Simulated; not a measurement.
Start from `CC(O)O[SiH3]` and change one atom or group to get `C=NC(C)O`.

PBE0-D4/def2-TZVP geometries, multiplicity 1. Each molecule was computed in one conformer, which needn't be the lowest.

```tsv
property	`CC(O)O[SiH3]`
size of the dipole moment (PBE/def2-TZVPP) / D	1.21
HOMO energy (PBE/def2-TZVPP) / eV	-6.52
HOMO energy (PBE0/def2-TZVPP) / eV	-8.08
HOMO–LUMO gap (B3LYP/def2-TZVPP) / eV	7.87
LUMO energy (B3LYP/def2-TZVPP) / eV	0.00
size of the dipole moment (ωB97M-V/def2-TZVPP) / D	1.35
```

Give the same properties after the change, and the shifts. (An estimate is asked.)

The calculation gave: 
| property | `C=NC(C)O` | shift |
| --- | --- | --- |
| size of the dipole moment (PBE/def2-TZVPP) / D | 1.51 | 0.30 |
| HOMO energy (PBE/def2-TZVPP) / eV | -6.23 | 0.29 |
| HOMO energy (PBE0/def2-TZVPP) / eV | -7.69 | 0.39 |
| HOMO–LUMO gap (B3LYP/def2-TZVPP) / eV | 6.63 | -1.24 |
| LUMO energy (B3LYP/def2-TZVPP) / eV | -0.86 | -0.86 |
| size of the dipole moment (ωB97M-V/def2-TZVPP) / D | 1.71 | 0.36 |

With PBE0 the HOMO rises by 0.39 eV and the LUMO falls by 0.82 eV, so the gap narrows by about 1.21 eV. PBE moves the HOMO by 0.29 eV and ωB97M-V by 0.41 eV. Dipoles are sizes alone; their direction can turn.

B3LYP here is the variant with VWN-RPA as its local correlation; programs differ in this.

Positive LUMOs are unbound, so they and the gaps depend on the basis.

Wall-clock times of runs on species here (12 to 13 atoms): PBE0-D4/def2-TZVPP single point (2 runs), 2 to 3 s each; wB97M-V/def2-TZVPP single point (2 runs), 8 to 12 s each; PBE0-D4/def2-TZVP relaxation (2 runs), 21 to 27 s each. They ran on 4 threads of Arm Neoverse V2. The hosts were shared, so the times are rough. The program was a development build.
